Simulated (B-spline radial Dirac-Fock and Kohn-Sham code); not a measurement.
## Sg⁺: photoemission with 512 eV photons

System: seaborgium as Sg⁺ in the configuration [Rn] 5f14 6d3 7s2 (predicted ground configuration).

The computed values come from a B-spline atomic structure program: independent-particle photoionisation in a Dirac-Hartree-Slater potential with a Latter tail, all multipoles, thresholds from Dirac-Fock ΔSCF. The asymmetry parameter β is from the dipole term alone. Kinetic energies are from the vacuum level. Open shells are spread statistically over j, without multiplet splitting.

| subshell | electrons | binding (eV) | kinetic (eV) | σ (kb) | β |
| --- | --- | --- | --- | --- | --- |
| O3 (5p3/2) | 4 | 378.3 | 133.7 | 175 | -0.61 |
| O4 (5d3/2) | 4 | 234.3 | 277.7 | 89.9 | -0.93 |
| O5 (5d5/2) | 6 | 213.3 | 298.7 | 172 | -0.42 |
| O6 (5f5/2) | 6 | 46.88 | 465.1 | 230 | 0.06 |
| O7 (5f7/2) | 8 | 43.27 | 468.7 | 320 | 0.17 |
| P1 (6s) | 2 | 111.0 | 401.0 | 13.7 | 0.09 |
| P2 (6p1/2) | 2 | 76.81 | 435.2 | 11.2 | 0.19 |
| P3 (6p3/2) | 4 | 50.53 | 461.5 | 35.0 | 0.10 |
| P4 (6d3/2) | 1.2 | 16.09 | 495.9 | 3.43 | -0.50 |
| P5 (6d5/2) | 1.8 | 14.87 | 497.1 | 5.77 | 0.18 |
| Q1 (7s) | 2 | 15.84 | 496.2 | 1.86 | 0.28 |

Branching ratios of the spin-orbit partners (statistical value in brackets): 5d 1.92 (1.50), 5f 1.39 (1.33), 6p 3.13 (2.00), 6d 1.69 (1.50).

Run: 20 s of CPU time on 1 thread of Intel(R) Xeon(R) Platinum 8488C (shared host), peak memory 0.56 GiB.
